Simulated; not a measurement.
Geometry optimisation, DFT PBE-D3(BJ), scalar-relativistic, plane waves, PAW.

Input file:

```yaml
crystal:
  lattice:
    - [5.727565, 0.0, 0.0]
    - [2.863782, 4.960217, 0.0]
    - [0.0, 0.0, 17.676537]
  atoms:
    - { symbol: Al, position: [0.1666667, 0.1666667, 0.0565722] }
    - { symbol: Al, position: [0.6666667, 0.1666667, 0.0565722] }
    - { symbol: Al, position: [0.1666667, 0.6666667, 0.0565722] }
    - { symbol: Al, position: [0.6666667, 0.6666667, 0.0565722] }
    - { symbol: Al, position: [-0.1666667, 0.3333333, 0.1888531] }
    - { symbol: Al, position: [0.3333333, 0.3333333, 0.1888531] }
    - { symbol: Al, position: [-0.1666667, 0.8333333, 0.1888531] }
    - { symbol: Al, position: [0.3333333, 0.8333333, 0.1888531] }
    - { symbol: Al, position: [0.0, 0.0, 0.321134] }
    - { symbol: Al, position: [0.5, 0.0, 0.321134] }
    - { symbol: Al, position: [0.0, 0.5, 0.321134] }
    - { symbol: Al, position: [0.5, 0.5, 0.321134] }
    - { symbol: "N", position: [0.4931983, 0.5097019, 0.4784046] }
    - { symbol: "N", position: [0.3669259, 0.7412288, 0.4840618] }
basis:
  ecutwfc: 420.0
kpoints:
  mp_grid: { grid: [4, 4, 1] }
hamiltonian:
  xc: pbe
  dispersion: d3bj
  pseudopotentials: { kind: paw, paw: { folder: soft_1 } }
scf:
  occupations: { method: gaussian, width: 0.1 }
  lower_state_search: "off"
relax:
  f_tol: 0.03
  max_steps: 60
  adjacent_minimum: "off"
  constraints: [{ sites: [0, 1, 2, 3] }]
output:
  write_density: true
  write_potential: true
  elf: true
  volumetric_format: npy
```

Run as:

```bash
$ dft run input.yaml --threads 1 --pin off --max-ram 3072MiB --backend cpu --events-out ev --progress --plain --runs-dir out
```

Where does it end, and by what steps?

The run converged. The force dipped under the threshold on the way, but the program's further checks kept it going. Limits of this set-up: thin slab, slab without dipole correction. After 20 steps the energy has fallen by 0.342 eV; N14 moved furthest, 0.96 Å.

| step | energy less start (eV) | largest force component (eV/Å) | accepted |
| --- | --- | --- | --- |
| 0 | 0.0000 | 5.087 | yes |
| 1 | -0.2507 | 2.030 | yes |
| 2 | -0.3027 | 0.593 | yes |
| 3 | -0.3312 | 0.207 | yes |
| 4 | -0.3398 | 0.027 | yes |
| 5 | -0.3398 | 0.027 | yes |
| 6 | -0.3413 | 0.147 | yes |
| 7 | -0.3416 | 0.244 | yes |
| 8 | -0.3420 | 0.004 | yes |
| 9 | -0.3420 | 0.003 | yes |
| 10 | -0.3312 | 1.344 | no |
| 11 | -0.3414 | 0.343 | no |
| 12 | -0.3421 | 0.035 | yes |
| 13 | -0.3422 | 0.062 | yes |
| 14 | -0.3423 | 0.065 | yes |
| 15 | -0.3424 | 0.092 | yes |
| 16 | -0.3425 | 0.076 | yes |
| 17 | -0.3425 | 0.032 | yes |
| 18 | -0.3424 | 0.039 | no |
| 19 | -0.3425 | 0.031 | yes |
| 20 | -0.3425 | 0.016 | yes |

```xyz
14
Lattice="5.7276 0.0000 0.0000 2.8638 4.9602 0.0000 0.0000 0.0000 17.6765" Properties=species:S:1:pos:R:3
Al 1.432 0.827 1.000
Al 4.296 0.827 1.000
Al 2.864 3.307 1.000
Al 5.728 3.307 1.000
Al 0.000 1.653 3.292
Al 2.863 1.653 3.292
Al 1.432 4.133 3.292
Al 4.296 4.133 3.290
Al 0.000 0.000 5.581
Al 2.863 0.000 5.581
Al 1.432 2.481 5.588
Al 4.295 2.479 5.580
N 4.268 3.048 9.015
N 4.254 4.070 9.430
```

Whether the end is a true minimum wasn't checked by a vibrational analysis.

Run time: 5 min on 1 thread of Arm Neoverse V1 (shared host), peak memory 0.57 GiB.
